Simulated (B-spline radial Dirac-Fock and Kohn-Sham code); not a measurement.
# Two-hole binding energies of Es⁺

System: einsteinium as Es⁺, 1s2 2s2 2p6 3s2 3p6 3d10 4s2 4p6 4d10 4f14 5s2 5p6 5d10 5f11 6s2 6p6 7s1.

Level of theory: ΔSCF Dirac-Fock with Breit, self-energy and vacuum polarisation, finite nucleus, configuration average; an atomic code on a B-spline grid. U is the two-hole binding energy less the two single-hole energies, the effective repulsion of the holes after relaxation. Each two-hole energy is an average over J within one jj subconfiguration.

| holes | E(a) (eV) | E(b) (eV) | E(ab) (eV) | U (eV) |
| --- | --- | --- | --- | --- |
| 1s⁻² | 138404.2 | 138404.2 | 279147.5 | 2339.0 |
| 1s⁻¹ 3d3/2⁻¹ | 138404.2 | 4630.6 | 143190.4 | 155.6 |
| 1s⁻¹ 3d5/2⁻¹ | 138404.2 | 4382.3 | 142929.8 | 143.3 |
| 2p1/2⁻² | 25876.0 | 25876.0 | 52245.5 | 493.6 |
| 2p1/2⁻¹ 3p3/2⁻¹ | 25876.0 | 5280.9 | 31296.4 | 139.6 |
| 2p1/2⁻¹ 3d5/2⁻¹ | 25876.0 | 4382.3 | 30402.6 | 144.4 |
| 2p3/2⁻¹ 3s⁻¹ | 20394.4 | 7000.1 | 27534.6 | 140.1 |
| 2p3/2⁻¹ 3d3/2⁻¹ | 20394.4 | 4630.6 | ? | ? |
| 3d3/2⁻² | 4630.6 | 4630.6 | 9371.8 | 110.6 |
| 3d3/2⁻¹ 3d5/2⁻¹ | 4630.6 | 4382.3 | 9121.9 | 109.0 |
| 3d5/2⁻² | 4382.3 | 4382.3 | 8869.7 | 105.2 |
| 5p1/2⁻² | 369.0 | 369.0 | 760.7 | 22.7 |
| 5d3/2⁻² | 159.0 | 159.0 | 336.4 | 18.4 |
| 5d5/2⁻² | 145.6 | 145.6 | 309.4 | 18.2 |

Q: Give the missing two-hole energy and U.

A: E(ab) = 25176.5 eV and U = 151.5 eV.

Values without a named source are computed, but for edge energies of neutral atoms, which are taken from tables.
